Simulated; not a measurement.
Results of a calculation; reference values are marked as such.
Ionisation of neutral curium, [Rn] 5f7 6d1 7s2, to Cm+, [Rn] 5f7 7s2, under several functionals. Dirac Kohn-Sham, spin-unpolarised, spherical densities, point nucleus; open shells fill j = l - 1/2 first; a radial shooting solver on a logarithmic mesh with Libxc functionals.

functional                                        E(Cm) (hartree)  Exc (hartree)  IE (eV)  -e(HOMO) (eV)  <r> HOMO (bohr)  IE error (eV)
LDA (Slater exchange, Perdew-Wang correlation)        -31351.0674      -502.9847    5.746          2.412            3.056         -0.246
LDA (Slater exchange, Perdew-Zunger correlation)      -31351.0813      -502.9989    5.750          2.416            3.056         -0.243
RPBE                                                  -31367.3564      -519.4080    5.445          2.176            3.103         -0.547
PBE                                                   -31366.5443      -518.5885    5.519          2.230            3.088         -0.473
LDA (Slater exchange, VWN5 correlation)               -31351.1067      -503.0245    5.747          2.412            3.055         -0.245

NIST Atomic Spectra Database: 5.992 eV (measured). Closest: LDA (Slater exchange, Perdew-Zunger correlation). The Delta-SCF values span 0.30 eV, the total energies 16.29 hartree. The highest occupied level is 6d3/2. Spin polarisation and multiplet splitting are left out, so open shells lie too high by an amount that depends on their filling.

Beside tabulated values, note that spin-unpolarised runs miss the spin-polarisation part of the exchange energy of open shells.

Timing: 10 timed runs behind this needed 0.24 to 0.26 s of wall time each (median 0.26 s), on one thread (processor not recorded).
